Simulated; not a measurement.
Consider the ligand exchange at a B–N bond: `CB(N)Br` + CH₃OH → `COB(C)Br` + NH₃.

Gas-phase electronic energies from the program, PBE0-D4/def2-TZVP geometries. CBS: MP2 limit from def2 TZ/QZ plus the TZ coupled-cluster correction, frozen cores. This one scheme is used for every species. Functionals use def2-TZVPP. For Br outer-core shells are correlated without core-valence functions, which leaves a few kJ/mol of doubt a bond. Scalar relativity is left out up to krypton. One conformer a species, not always the lowest.

```
      level  ΔE (kJ/mol)
  r2SCAN-D4        -16.7
     revPBE        -10.7
       PBE0        -10.5
HF/def2-SVP        -10.6
```

**Question.** What does CCSD(T)/CBS give? (Estimate.)

**Answer.** Computed: -16.9 kJ/mol. The listed levels differ from it by 0.2, 6.2, 6.4, 6.3 kJ/mol.

Largest T1 diagnostic among the species: 0.011.

In def2-TZVPP, CCSD(T) changes the Hartree–Fock value by −5.1 kJ/mol (the triples alone add −1.7 kJ/mol) and MP2 changes it by −4.9 kJ/mol. The D4 term adds −3.1 kJ/mol with B3LYP and −1.9 kJ/mol with PBE0; it sums over pairs of atoms, weighted by their polarisabilities, and B3LYP, whose exchange is more repulsive, gets the larger term.

B3LYP here is the variant with VWN-RPA as its local correlation; programs differ in this.

CCSD(T)/CBS has its own doubt, a few kJ/mol and more with outer-core shells, so smaller differences from it don't rank the levels.

Wall-clock times of runs on species here (4 to 11 atoms): PBE0-D4/def2-TZVPP single point (4 runs), 0.46 to 5.5 s each; r2SCAN-D4/def2-TZVPP single point (4 runs), 1.4 to 9 s each; PBE0-D4/def2-TZVP relaxation (4 runs), 2.4 to 38 s each; PBE0-D4/def2-TZVP vibrational analysis (4 runs), 7.5 s to 5.1 min each. They ran on 2 to 4 threads of AMD EPYC 7B13 or AMD EPYC 7R13 (where recorded). Some hosts were shared, and the program was a development build.
